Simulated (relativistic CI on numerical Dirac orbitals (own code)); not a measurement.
# Forbidden lines of Ra³⁶⁺

Calculated at this level of theory: Dirac-Coulomb-Breit CI, separate exchange-only KLI orbitals for each configuration, model QED (radiative potential, 1s self-energy scaled to tabulated hydrogen-like ionisation energies), unscaled Slater integrals (own radial code, finite nucleus).

Configuration list (outside the closed core [Ar] 3d10 4p6 4d10): 4s²4f⁶, 4s²4f⁵5s, 4s²4f⁵5p, 4s4f⁷, 4s²4f⁵6s. Levels of other configurations are missing.

```
λ vac (nm)           Lower            Upper  Type   A (s⁻¹)        gf  Branching (%)
    79.758  4s²4f⁶ ⁷F2 [3]  4s²4f⁶ ⁵G2 [23]    M1  4.41e+03  2.10e-06           28.1
    86.345  4s²4f⁶ ⁷F3 [4]  4s²4f⁶ ⁵D3 [26]    M1  2.54e+03  1.98e-06           14.3
    93.600  4s²4f⁶ ⁵D1 [2]  4s²4f⁶ ³F2 [10]    M1  1.24e+04  8.17e-06           82.6
    95.597  4s²4f⁶ ⁷F3 [4]  4s²4f⁶ ⁵G2 [23]    M1  8.22e+03  5.63e-06           52.4
    96.325  4s²4f⁶ ⁷F4 [6]  4s²4f⁶ ⁵I5 [27]    M1  2.52e+03  3.86e-06           56.8
    98.395  4s²4f⁶ ⁷F4 [6]  4s²4f⁶ ⁵D3 [26]    M1  1.44e+04  1.46e-05           81.0
    101.97  4s²4f⁶ ⁷F5 [8]  4s²4f⁶ ⁵K6 [29]    M1  4.50e+03  9.12e-06           55.3
    110.61  4s²4f⁶ ⁵G6 [5]  4s²4f⁶ ³H5 [19]    M1  6.27e+03  1.26e-05           96.7
    119.78  4s²4f⁶ ⁷F2 [3]  4s²4f⁶ ³G3 [12]    M1  6.36e+03  9.57e-06           65.5
    120.51  4s²4f⁶ ⁷F3 [4]  4s²4f⁶ ⁵D2 [16]    M1  6.98e+03  7.60e-06           78.6
    129.34  4s²4f⁶ ⁷F2 [3]  4s²4f⁶ ⁷F1 [11]    M1  1.51e+04  1.14e-05           87.5
    135.13  4s²4f⁶ ⁵D1 [2]   4s²4f⁶ ⁷F0 [7]    M1  2.73e+04  7.47e-06          100.0
    135.64  4s²4f⁶ ⁷F3 [4]  4s²4f⁶ ⁷F4 [13]    M1  3.12e+03  7.74e-06           42.1
    143.24  4s²4f⁶ ⁵G6 [5]  4s²4f⁶ ⁵L7 [14]    M1  5.14e+03  2.37e-05           94.0
    159.46  4s²4f⁶ ⁷F3 [4]  4s²4f⁶ ³G3 [12]    M1  3.25e+03  8.68e-06           33.5
    167.95  4s²4f⁶ ⁷F4 [6]  4s²4f⁶ ⁷F4 [13]    M1  4.19e+03  1.59e-05           56.5
    183.95  4s²4f⁶ ⁷F5 [8]  4s²4f⁶ ⁷F5 [15]    M1  5.17e+03  2.89e-05           66.0
    196.29  4s²4f⁶ ⁷F6 [9]  4s²4f⁶ ⁵L6 [21]    M1  5.70e+03  4.28e-05           93.0
    202.02  4s²4f⁶ ⁵D0 [1]   4s²4f⁶ ⁵D1 [2]    M1  5.82e+03  1.07e-05          100.0
    229.90  4s²4f⁶ ⁵G6 [5]   4s²4f⁶ ⁷F6 [9]    M1  4.57e+03  4.71e-05           95.8
```

Terms are leading LS components. Brackets give the number of a level in order of energy, since labels repeat. The list gives strong lines, with weight on those to low levels, among the lowest 200 of 2909 levels, so that lines to higher ones, which can be the strongest, are missing. Levels whose partners in the same complex of configurations lie outside the list can be far off, and so can their lines. Rates are taken at the computed energies, electric ones in the length gauge.

At this charge energies of transitions that change n are usually good to better than 1 %, and those within a shell (Δn = 0) to a few per cent. Terms inside the open d or f shell come out 10 to 20 % too wide with unscaled integrals.

LS names give the leading component of a level, which can be under half, so a name can repeat, a term be missing and a line seem to break the LS rules.

The calculation behind this needed 2.5 s of wall time on one thread (processor not recorded).
